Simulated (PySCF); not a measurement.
**A parent and its derivatives**

Computed with TDDFT B3LYP/def2-SVPD, vertical, gas phase, core orbitals frozen in the response (PySCF). Geometries: PBE0-D3(BJ)/def2-SVP; one conformer of each isolated species. Triplets are in the Tamm–Dancoff approximation. Relativistic effects are left out although some hold elements past zinc.

Parent: Cu(AsH3)Cl, `[Cl][Cu]<-[AsH3]`, with lowest singlet excitation energy 4.59 eV, S1–T1 gap 0.17 eV, HOMO energy -6.88 eV, mean static polarisability 71.9 au, HOMO–LUMO gap 5.54 eV. Its spectrum: 4.59 eV (f 0.000); 4.62 eV (f 0.000 summed over 2 states); 4.73 eV (f 0.002 summed over 2 states); 4.89 eV (f 0.070); 4.93 eV (f 0.064 summed over 2 states).

Shifts from the parent:

```
           change                  SMILES  Δ S1 (eV)  Δ S1−T1 (eV)  Δ HOMO (eV)  Δ α (au)  Δ gap (eV)
anion: Cl to SiH3      [SiH3][Cu]<-[AsH3]      -0.68         +0.29        +0.90     +28.1       -0.90
 anion: Cl to NH2       [NH2][Cu]<-[AsH3]      -1.30          0.00        +1.73      -0.1       -1.37
  anion: Cl to Ph  [AsH3]->[Cu][c]1ccccc1      -0.74         +0.14        +1.00     +63.2       -0.81
anion: Cl to SeMe       C[Se][Cu]<-[AsH3]      -1.70         -0.11        +1.87     +38.4       -1.85
```

Question: Predict the same shifts for this change: anion: Cl to SH (`[SH][Cu]<-[AsH3]`).

Answer: Δ lowest singlet excitation energy -1.09 eV, Δ S1–T1 gap -0.13 eV, Δ HOMO energy +1.24 eV, Δ mean static polarisability +13.8 au, Δ HOMO–LUMO gap -1.20 eV. Spectrum: 354 nm (f 0.000); 331 nm (f 0.011); 322 nm (f 0.058); 279 nm (f 0.020); 273 nm (f 0.017). S1 falls most with anion: Cl to SeMe (-1.70 eV); all changes lower it. S1 is simply the lowest singlet of each species and needn't be the same kind of state throughout. Over these 5 changes the shifts of S1 and of the HOMO–LUMO gap correlate with r = 0.99.

Cost: 6 timed runs behind this (TDDFT B3LYP/def2-SVPD; inputs of 6 to 16 atoms) needed 11 s to 2 min of wall time each (median 20 s), on one thread of Arm Neoverse V1 or Arm Neoverse V2 (where recorded). Some hosts were shared, so the times are rough.
